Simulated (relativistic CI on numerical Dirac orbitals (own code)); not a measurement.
**Electric-dipole transitions in Ac⁶³⁺**

Computed by Dirac-Coulomb-Breit CI, orbitals from a KLI potential per configuration, QED by a radiative potential, unscaled Slater integrals (own radial code, finite nucleus).

Configuration list (outside the closed core [Ne]): 3s²3p⁶3d⁸, 3s²3p⁵3d⁹, 3s²3p⁴3d¹⁰, 3s3p⁶3d⁹, 3p⁶3d¹⁰, 3s3p⁵3d¹⁰, 3s²3p⁶3d⁷4s, 3s²3p⁶3d⁷4p, 3s²3p⁴3d⁹4s, 3s²3p⁶3d⁷4d, 3s²3p⁴3d⁹4p, 3s²3p⁵3d⁸4s, 3s²3p⁶3d⁷4f, 3s²3p⁴3d⁹4d, 3s²3p⁵3d⁸4p, 3s3p⁵3d⁹4s. Levels of other configurations are missing.

```tsv
λ vac (Å)	Lower	Upper	A (s⁻¹)	gf	Branching (%)
3.7762	3s²3p⁶3d⁸ ³F4 [1]	3s²3p⁵3d⁸4s ³D°3 [187]	3.54e+13	5.30e-01	73.0
3.8158	3s²3p⁶3d⁸ ³F4 [1]	3s²3p⁵3d⁸4s ³F°4 [171]	3.73e+13	7.33e-01	90.7
3.8388	3s²3p⁶3d⁸ ¹D2 [2]	3s²3p⁵3d⁸4s ¹F°3 [164]	4.47e+13	6.92e-01	89.9
3.8418	3s²3p⁶3d⁸ ³F4 [1]	3s²3p⁵3d⁸4s ³G°5 [152]	4.22e+13	1.03e+00	90.9
4.0827	3s²3p⁶3d⁸ ³F4 [1]	3s²3p⁶3d⁷4p ³F°4 [96]	3.07e+13	6.90e-01	93.6
4.2348	3s²3p⁶3d⁸ ³F4 [1]	3s²3p⁶3d⁷4p ³G°5 [73]	2.32e+13	6.86e-01	99.6
9.6586	3s²3p⁵3d⁹ ³F°3 [17]	3s²3p⁴3d¹⁰ ¹D2 [29]	2.31e+13	1.62e+00	69.3
9.7613	3s²3p⁶3d⁸ ¹G4 [6]	3s²3p⁵3d⁹ ³F°3 [21]	1.73e+13	1.73e+00	68.0
10.978	3s²3p⁵3d⁹ ³F°4 [10]	3s3p⁶3d⁹ ³D3 [24]	1.54e+13	1.94e+00	65.4
18.759	3s²3p⁶3d⁸ ³F4 [1]	3s²3p⁵3d⁹ ³D°3 [12]	4.18e+12	1.54e+00	91.0
19.165	3s²3p⁶3d⁸ ³F3 [4]	3s²3p⁵3d⁹ ³D°2 [14]	2.35e+12	6.47e-01	74.4
19.353	3s²3p⁶3d⁸ ¹G4 [6]	3s²3p⁵3d⁹ ³F°3 [17]	2.48e+12	9.75e-01	80.1
19.474	3s²3p⁵3d⁹ ³D°3 [12]	3s²3p⁴3d¹⁰ ³P2 [18]	4.28e+12	1.22e+00	66.4
19.720	3s²3p⁶3d⁸ ¹D2 [2]	3s²3p⁵3d⁹ ¹D°2 [11]	2.21e+12	6.45e-01	95.6
19.753	3s²3p⁶3d⁸ ³F4 [1]	3s²3p⁵3d⁹ ³F°4 [10]	9.83e+11	5.18e-01	91.3
26.239	3s²3p⁶3d⁷4p ³G°5 [39]	3s²3p⁶3d⁷4d ³H6 [146]	2.99e+12	4.01e+00	98.5
29.585	3s²3p⁶3d⁷4s ⁵F5 [32]	3s²3p⁶3d⁷4p ⁵G°6 [93]	2.21e+12	3.76e+00	100.0
29.610	3s²3p⁶3d⁷4s ⁵F4 [44]	3s²3p⁶3d⁷4p ⁵G°5 [121]	2.12e+12	3.07e+00	84.2
29.688	3s²3p⁶3d⁷4s ⁵F5 [46]	3s²3p⁶3d⁷4p ⁵G°6 [124]	2.01e+12	3.46e+00	98.8
29.769	3s²3p⁶3d⁷4s ³H6 [51]	3s²3p⁶3d⁷4p ³I°7 [133]	2.19e+12	4.37e+00	100.0
```

Terms are leading LS components. Brackets give the number of a level in order of energy, since labels repeat. The list gives strong lines, with weight on those to low levels, without lines whose two gauges differ by over a factor of 2.5, among the lowest 200 of 1397 levels, so that lines to higher ones, which can be the strongest, are missing. Levels whose partners in the same complex of configurations lie outside the list can be far off, and so can their lines. Rates are taken at the computed energies, electric ones in the length gauge.

At this charge energies of transitions that change n are usually good to better than 1 %, and those within a shell (Δn = 0) to a few per cent.

LS names give the leading component of a level, which can be under half, so a name can repeat, a term be missing and a line seem to break the LS rules.

Run time: the run behind this took 1.5 s of wall time on one thread (processor not recorded).
